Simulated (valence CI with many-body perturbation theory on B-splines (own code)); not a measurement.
# E1 transitions of Cm83+

Computed by relativistic CI+MBPT: three valence electrons over a frozen Dirac-Fock core [Ne], a basis of 11 s, 11 p, 9 d, 7 f, 5 g, 2 h, 1 i functions for each j, with the one-electron correlation potential Σ1, the two-electron term Σ2, the three-electron term Σ3, Breit, model QED; selected CI, second order for the rest (own B-spline code, finite nucleus).

No measured spectrum was set against this ion. As an estimate, large intervals hold to a few tenths of a per cent, small ones and those within an open d or f shell to about a per cent.

Lines 1 to 50 of 269 in falling wavelength, among levels below 286.62 Ry, chosen from the strongest by gf and those to the six lowest levels. Wavelengths and rates use the calculated energies. Electric multipoles are in the length gauge, E1 and E2 with the static RPA response of the core. Weak lines are less certain than strong ones. Lines between different terms over intervals too small for the method are left out, as are lines whose strength nearly cancels. The highest levels of a list are the least certain.

Levels are named by their leading jj configuration (3d3/2^4 stands for four electrons in 3d with j = 3/2), which in mixed levels can hold well under half, so a name can repeat and another be missing. Letters in brackets count levels of one name in rising energy.

| λ vac (nm) | Upper | Lower | A (s⁻¹) | log gf | Branch % |
| --- | --- | --- | --- | --- | --- |
| 5.732 | (3s 3p1/2 3p3/2) J=3/2 [a] | (3s^2 3p3/2) J=3/2 | 3.73e+09 | -2.13 | 1.8 |
| 5.614 | (3p1/2 3p3/2 3d5/2) J=7/2 [b] | (3s 3p3/2 3d5/2) J=5/2 [b] | 1.30e+10 | -1.31 | 0.1 |
| 5.497 | (3p1/2 3p3/2 3d5/2) J=9/2 | (3s 3p3/2 3d5/2) J=7/2 [b] | 1.77e+10 | -1.10 | 0.2 |
| 5.137 | (3s 3p1/2 3d3/2) J=3/2 [a] | (3s 3p1/2 3p3/2) J=3/2 [b] | 9.81e+08 | -2.81 | 0.5 |
| 5.107 | (3s 3p1/2 3p3/2) J=5/2 | (3s^2 3p3/2) J=3/2 | 3.18e+10 | -1.13 | 97.5 |
| 5.097 | (3p1/2 3d3/2^2) J=5/2 | (3p1/2 3p3/2 3d3/2) J=3/2 [b] | 2.40e+10 | -1.25 | 0.4 |
| 5.088 | (3s 3p1/2 3d5/2) J=7/2 | (3s^2 3d5/2) J=5/2 | 4.71e+10 | -0.83 | 5.0 |
| 4.884 | (3s 3d3/2 3d5/2) J=7/2 [a] | (3s 3p3/2 3d5/2) J=5/2 [b] | 2.52e+10 | -1.14 | 0.1 |
| 4.872 | (3p1/2 3d3/2^2) J=3/2 | (3s 3d3/2^2) J=5/2 | 3.80e+10 | -1.27 | 0.1 |
| 4.864 | (3p1/2 3p3/2 3d5/2) J=9/2 | (3s 3p3/2 3d5/2) J=7/2 [a] | 1.92e+10 | -1.17 | 0.2 |
| 4.861 | (3p1/2 3p3/2 3d3/2) J=7/2 | (3s 3p3/2 3d3/2) J=5/2 [b] | 2.58e+10 | -1.14 | 0.1 |
| 4.809 | (3s 3p1/2 3d5/2) J=5/2 [b] | (3s^2 3d5/2) J=5/2 | 3.76e+10 | -1.11 | 3.6 |
| 4.766 | (3p1/2 3p3/2 3d3/2) J=7/2 | (3s 3p3/2 3d3/2) J=7/2 | 3.53e+10 | -1.02 | 0.2 |
| 4.764 | (3p1/2 3p3/2 3d5/2) J=5/2 [a] | (3s 3p3/2 3d5/2) J=3/2 [a] | 4.67e+10 | -1.02 | 0.4 |
| 4.735 | (3s 3p1/2^2) J=1/2 | (3s^2 3p1/2) J=1/2 | 8.27e+10 | -1.26 | 100.0 |
| 4.732 | (3s 3p1/2 3d5/2) J=3/2 | (3s^2 3d5/2) J=5/2 | 5.20e+10 | -1.16 | 2.3 |
| 4.704 | (3s 3p1/2 3d3/2) J=3/2 [a] | (3s 3p1/2 3p3/2) J=5/2 | 7.31e+09 | -2.01 | 4.0 |
| 4.679 | (3s 3p1/2 3p3/2) J=3/2 [b] | (3s^2 3p3/2) J=3/2 | 5.26e+10 | -1.16 | 1.1 |
| 4.634 | (3p1/2 3p3/2 3d5/2) J=3/2 [b] | (3s 3p3/2 3d5/2) J=1/2 | 5.33e+10 | -1.16 | 0.3 |
| 4.626 | (3p1/2^2 3p3/2) J=3/2 | (3s 3p1/2 3p3/2) J=3/2 [b] | 7.29e+10 | -1.03 | 2.2 |
| 4.584 | (3s 3p1/2 3d3/2) J=5/2 | (3s 3p1/2 3p3/2) J=3/2 [b] | 2.25e+10 | -1.37 | 39.8 |
| 4.584 | (3p1/2^2 3d5/2) J=5/2 | (3s 3p1/2 3d5/2) J=3/2 | 6.57e+10 | -0.91 | 5.8 |
| 4.536 | (3s 3p3/2 3d3/2) J=5/2 [a] | (3s 3p3/2^2) J=5/2 | 4.64e+10 | -1.07 | 0.5 |
| 4.525 | (3p1/2 3p3/2 3d5/2) J=3/2 [a] | (3s 3p3/2 3d5/2) J=5/2 [a] | 8.01e+10 | -1.01 | 0.5 |
| 4.513 | (3p1/2^2 3d5/2) J=5/2 | (3s 3p1/2 3d5/2) J=5/2 [b] | 6.75e+10 | -0.91 | 6.0 |
| 4.476 | (3p1/2 3p3/2 3d3/2) J=5/2 [a] | (3s 3p3/2 3d3/2) J=5/2 [a] | 5.92e+10 | -0.97 | 0.5 |
| 4.468 | (3p1/2 3p3/2 3d5/2) J=5/2 [a] | (3s 3p3/2 3d5/2) J=5/2 [a] | 4.54e+10 | -1.09 | 0.4 |
| 4.446 | (3p1/2 3p3/2 3d5/2) J=7/2 [b] | (3s 3p3/2 3d5/2) J=7/2 [a] | 3.99e+10 | -1.02 | 0.4 |
| 4.347 | (3s 3p1/2 3p3/2) J=1/2 | (3s^2 3p3/2) J=3/2 | 6.28e+10 | -1.45 | 0.2 |
| 4.322 | (3p1/2 3p3/2 3d5/2) J=5/2 [b] | (3s 3p3/2 3d5/2) J=7/2 [a] | 6.78e+10 | -0.94 | 0.3 |
| 4.316 | (3p1/2^2 3d3/2) J=3/2 | (3s 3p1/2 3d3/2) J=5/2 | 1.38e+11 | -0.81 | 48.6 |
| 4.316 | (3p1/2 3p3/2^2) J=3/2 | (3s 3p3/2^2) J=5/2 | 1.04e+11 | -0.94 | 0.4 |
| 4.293 | (3p1/2^2 3d5/2) J=5/2 | (3s 3p1/2 3d5/2) J=7/2 | 1.26e+11 | -0.68 | 11.2 |
| 4.289 | (3p1/2 3p3/2 3d5/2) J=7/2 [a] | (3s 3p3/2 3d5/2) J=9/2 | 9.67e+10 | -0.67 | 0.5 |
| 4.280 | (3p1/2^2 3d3/2) J=3/2 | (3p1/2^2 3p3/2) J=3/2 | 9.11e+10 | -1.00 | 32.1 |
| 4.274 | (3s 3p1/2 3d3/2) J=3/2 [a] | (3s 3p1/2 3p3/2) J=3/2 [a] | 2.14e+10 | -1.63 | 11.6 |
| 4.272 | (3p1/2^2 3p3/2) J=3/2 | (3s 3p1/2 3p3/2) J=5/2 | 1.15e+11 | -0.90 | 3.5 |
| 4.269 | (3p1/2 3p3/2 3d3/2) J=5/2 [b] | (3s 3p3/2 3d3/2) J=7/2 | 1.03e+11 | -0.77 | 0.3 |
| 4.236 | (3s 3p1/2 3d3/2) J=5/2 | (3s 3p1/2 3p3/2) J=5/2 | 1.74e+10 | -1.55 | 30.8 |
| 4.209 | (3p1/2 3d3/2^2) J=5/2 | (3p1/2 3p3/2 3d3/2) J=5/2 [a] | 3.65e+10 | -1.24 | 0.6 |
| 4.192 | (3p1/2 3p3/2 3d5/2) J=9/2 | (3s 3p3/2 3d5/2) J=9/2 | 6.78e+10 | -0.75 | 0.9 |
| 4.082 | (3p1/2 3d3/2^2) J=3/2 | (3p1/2 3p3/2 3d3/2) J=5/2 [b] | 7.27e+10 | -1.14 | 0.2 |
| 3.995 | (3s 3p1/2 3d3/2) J=1/2 | (3s 3p1/2 3p3/2) J=3/2 [b] | 4.79e+09 | -2.64 | 0.0 |
| 3.915 | (3p1/2^2 3p3/2) J=3/2 | (3s 3p1/2 3p3/2) J=3/2 [a] | 1.59e+10 | -1.84 | 0.5 |
| 3.885 | (3s 3p1/2 3d3/2) J=5/2 | (3s 3p1/2 3p3/2) J=3/2 [a] | 1.13e+07 | -4.81 | 0.0 |
| 3.777 | (3s 3p1/2 3d3/2) J=3/2 [b] | (3s 3p1/2 3p3/2) J=3/2 [b] | 2.69e+09 | -2.64 | 0.0 |
| 3.712 | (3s^2 3d3/2) J=3/2 | (3s^2 3p3/2) J=3/2 | 1.43e+08 | -3.93 | 0.0 |
| 3.538 | (3s 3p1/2 3d3/2) J=3/2 [b] | (3s 3p1/2 3p3/2) J=5/2 | 2.28e+10 | -1.77 | 0.0 |
| 3.453 | (3s 3p1/2 3d3/2) J=1/2 | (3s 3p1/2 3p3/2) J=3/2 [a] | 1.06e+10 | -2.42 | 0.0 |
| 3.289 | (3s 3p1/2 3d3/2) J=3/2 [b] | (3s 3p1/2 3p3/2) J=3/2 [a] | 3.67e+08 | -3.62 | 0.0 |

Problem. How does gf follow from A for the line at 4.274 nm?

Solution. gf = 1.4992 × (2J+1)_upper × A / σ², with σ = 2339489 cm⁻¹ and 2J+1 = 4: gf = 0.0235.

The calculation behind this took 78 s on one thread of Arm Neoverse V2. The host was shared with other jobs.
